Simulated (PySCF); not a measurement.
**Bond curve of HAt**

Set-up: PySCF, scalar-relativistic core potentials, basis sets H cc-pVDZ, At cc-pVDZ-PP with ECP60. Energies in eV from H + At in their ground configurations at the same level. State: ¹Σ⁺ (singlet), closed shell.

Curves on a restricted Hartree–Fock reference rise too fast on stretching and do not dissociate correctly.

All columns are RHF. A positive dipole means H(−)At(+).

```
R (Å)  E (eV)  μ (D)  Mulliken charge on H (basis-dependent)  HOMO (eV)  LUMO (eV)  Mayer bond order  ⟨S²⟩
1.469  -1.255  -0.38                                   -0.03      -9.90       3.60              1.01  0.00
1.537  -1.630  -0.32                                   -0.01      -9.89       3.23              1.00  0.00
1.605  -1.834  -0.26                                    0.01      -9.89       2.85              1.00  0.00
1.657  -1.901  -0.21                                    0.02      -9.88       2.56              1.00  0.00
1.708  -1.910  -0.17                                    0.03      -9.88       2.28              1.00  0.00
1.759  -1.872  -0.14                                    0.03      -9.88       2.00              1.00  0.00
1.828  -1.763  -0.09                                    0.04      -9.89       1.63              0.99  0.00
1.913  -1.560  -0.04                                    0.04      -9.89       1.18              0.99  0.00
2.015  -1.252   0.01                                    0.04      -9.91       0.67              0.99  0.00
2.152  -0.778   0.07                                    0.04      -9.93       0.04              0.99  0.00
```

A fit through these points gives, at Re = 1.691 Å, μ = -0.19 D and dμ/dR = 0.756 D/Å; the reduced mass is 1.003 u.

Q: How strong is the fundamental in the double-harmonic approximation, I = 42.26·(dμ/dR)²/μred km/mol?

A: I = 42.26·(0.756)²/1.003 = 24.1 km/mol at RHF.

Spin–orbit coupling is left out, which matters for elements this heavy, above all for dissociation energies. Where the molecule has an RHF reference, its open-shell atoms are computed with UHF. Hartree–Fock leaves out correlation, which carries a large part of most bond energies and some tenths to 1 eV of ionisation energies.
